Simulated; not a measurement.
Stepwise reaction of `C[Se][SiH2][Se]C` with hydrogen chloride, as a gas-phase model of exchange steps in deposition or etching. ΔE in kJ/mol.

Computed with an electronic-structure code on PBE0-D4/def2-TZVP structures; ΔE is electronic, products minus reactants. CCSD(T)/CBS is the MP2 limit (def2-TZVPP, def2-QZVPP) plus CCSD(T) − MP2 in def2-TZVPP, frozen cores. This one scheme is used for every species. Functionals use def2-TZVPP. B3LYP here is the variant with VWN-RPA as its local correlation; programs differ in this. For Se outer-core shells are correlated without core-valence functions, which leaves a few kJ/mol of doubt a bond. Scalar relativity is left out up to krypton. One conformer a species, not always the lowest.

```
step                                               reaction  PBE-D4  B3LYP-D4  ωB97M-V  CCSD(T)/CBS
   1  `C[Se][SiH2][Se]C` + HCl → `C[Se][SiH2]Cl` + `C[SeH]`   -27.4     -33.3    -36.5        -29.9
```

**Question.** Give the row of step 2, `C[Se][SiH2]Cl` + HCl → `Cl[SiH2]Cl` + `C[SeH]`. (An estimate is asked.)

**Answer.** Computed: 
```csv
step,reaction,PBE-D4,B3LYP-D4,ωB97M-V,CCSD(T)/CBS
2,`C[Se][SiH2]Cl` + HCl → `Cl[SiH2]Cl` + `C[SeH]`,-23.9,-29.8,-33.0,-27.5
```

**Question.** By hand: ΔE of the 2 steps together at CCSD(T)/CBS.

**Answer.** (-29.9) + (-27.5) = -57.4 kJ/mol, or -28.7 kJ/mol a step.

In ΔE the steps differ by no more than 2.4 kJ/mol. All are downhill at CCSD(T)/CBS. PBE-D4 differs from CCSD(T)/CBS by 2.5 to 3.6 kJ/mol a step. Isolated molecules leave out the surface, adducts and barriers. Largest T1 diagnostic: 0.009.

Wall times of runs on species here (2 to 9 atoms): CCSD(T)/def2-QZVPP single point, 0.95 s on 2 threads; PBE0-D4/def2-TZVP vibrational analysis (4 runs), 1.5 to 97 s each on 2 to 4 threads. The processor wasn't recorded. The program was a development build.
